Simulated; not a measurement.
Species: Bk II. Configuration: [Rn] 5f9 7d1 (not the ground configuration). All-electron calculation, scalar-relativistic Kohn-Sham, PBE, spin-unpolarised, spherical densities, point nucleus. Program: a radial shooting solver on a logarithmic mesh with Libxc functionals.

Normalised radial functions P(r) = r R(r), r in bohr:

```
   r/bohr * 5s, o 5p, + 5f (the largest magnitude, 1.58, reaches the edge; | marks zero, & curves that meet)
 0.001216                             &  *
 0.001715                             &   *
   0.0024                             &    *
 0.003385                             +o   *
 0.004775                             +o   *
 0.006682                             + o  *
 0.009426                             +  &
   0.0133                             &    o
  0.01876                          *  +      o
  0.02625                      *      +      o
  0.03702                     *       +     o
  0.05222                          *  |&
  0.07366                       o     | +    *
   0.1031                   o         |   +      *
   0.1454                         o   | *    +
   0.2051               *             |       +  o
   0.2893                  *          |     +      o
   0.4048                       o    +|            *
   0.5711     o            +          |                          *
   0.8055        o    +               |                *
    1.127              +      o       |    *
     1.59                  +         o|*
    2.243                       +     &
    3.164                           + &
    4.427                            +&
    6.245                             &
    8.809                             &
    12.43                             &
    17.39                             &
    24.53                             &
```

5s: eigenvalue -395.69 eV, 4 radial nodes at r = 0.0139, 0.0582, 0.151, 0.342 bohr, <r> = 0.601 bohr, 90 % of the charge inside 0.846 bohr. 5p: eigenvalue -262.35 eV, 3 radial nodes at r = 0.0556, 0.159, 0.373 bohr, <r> = 0.680 bohr, 90 % of the charge inside 0.965 bohr. 5f: eigenvalue -13.621 eV, 1 radial node at r = 0.392 bohr, <r> = 1.23 bohr, 90 % of the charge inside 1.99 bohr.

Time and hardware: the run behind this took 0.26 s of wall time on one thread (processor not recorded).
